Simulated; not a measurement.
H₄W₂⁻. Charge -1, multiplicity 2. Geometry relaxed at r2SCAN-D4/def2-TZVPD.

```xyz
6

W    -0.519   -1.025   -0.525
W    -0.009    0.753    0.702
H    -0.367    2.324   -0.153
H     0.896   -2.012   -0.211
H    -0.786   -0.171   -2.021
H     0.784    0.131    2.208
```

In the def2 sets W takes a core potential; there is no spin–orbit coupling. The charge -1 doublet is spin-contaminated (final ⟨S²⟩ up to 1.59, 0.75 for a pure state). The relaxation made no stability test and no search for a lower SCF solution. The geometry of the doublet was relaxed on an unsound state (⟨S²⟩ 1.59, where a pure state has 0.75). Another isomer (doublet) lies 0.15 eV lower at PBE-D4/def2-TZVPD.

Question: Estimate the harmonic wavenumbers at UKS r2SCAN-D4/def2-TZVPD (unscaled). Is this a minimum?

Answer: 104, 205, 246, 361, 469, 507, 603, 729, 1554, 1675, 1791, 1840 cm⁻¹. Yes, no mode is imaginary beyond noise. Zero-point energy 60.3 kJ/mol. Run time 88 s (4 threads of Arm Neoverse V2 on a shared host).
